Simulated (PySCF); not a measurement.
Sn(Vi)(NH2)2(NMe2), SMILES [NH2][Sn]([N](C)C)([CH]=C)[NH2] (C4H13N3Sn) at its GFN2-xTB optimised geometry (Å):

```
21

C     -1.9290    -0.8748    -2.4585
C     -1.0683    -1.4571    -1.6496
Sn    -0.0793    -0.4376     0.0000
N     -0.6945     1.5407     0.0000
N      1.9909    -0.4376     0.0000
N     -0.5123    -1.4190     1.7863
C      0.1220    -0.8875     2.9686
C     -1.9102    -1.6785     2.0368
H     -2.3995    -1.4148    -3.2690
H     -2.2076     0.1594    -2.3478
H     -0.8090    -2.4992    -1.7771
H     -0.3004     2.0542    -0.7798
H     -0.3676     2.0185     0.8330
H      2.3691    -1.3131     0.3413
H      2.3863    -0.2986    -0.9220
H      0.0949    -1.6509     3.7502
H      1.1607    -0.6485     2.7531
H     -0.3786     0.0093     3.3548
H     -2.3863    -2.0542     1.1336
H     -2.4557    -0.7919     2.3808
H     -1.9864    -2.4454     2.8115
```

Calculation: CAM-B3LYP/def2-SVP, def2 effective core potentials past Kr run with PySCF 2.14.0. The core electrons that the potentials of Sn replace are not part of the density.

Map of the log10 of the electron density (e/bohr³), floored at −4 on the plane z = 1.0 Å:

```
|000000000000000000000000000|
|000000000000000000000000000|
|000000000000000000000000000|
|000000000012211000000000000|
|000000001234432100000000000|
|000000013456654310000000000|
|000000124567875420000000000|
|000000135678986431000000000|
|000000245678986532100000000|
|000000245678876433222100000|
|000000235567765544443310000|
|000000234566666555555431000|
|000001234566776656666542000|
|000012234567777666777643100|
|000123345677887767777653100|
|001234555678887766777653100|
|001345666788987666677653100|
|002457777789987655667653100|
|002468998778887644566542000|
|012468998777776543444431000|
|002467887656665432222210000|
|001356665445544321011000000|
|000234544333332100000000000|
|000022332211110000000000000|
|000001110000000000000000000|
|000000000000000000000000000|
|000000000000000000000000000|
```
Scale: ten equal steps from -4.00 (start of '0') to -0.628 (end of '9'), in the order '0123456789'; x runs from -4.50 to 4.50, y from -4.50 (bottom) to 4.50 (top).
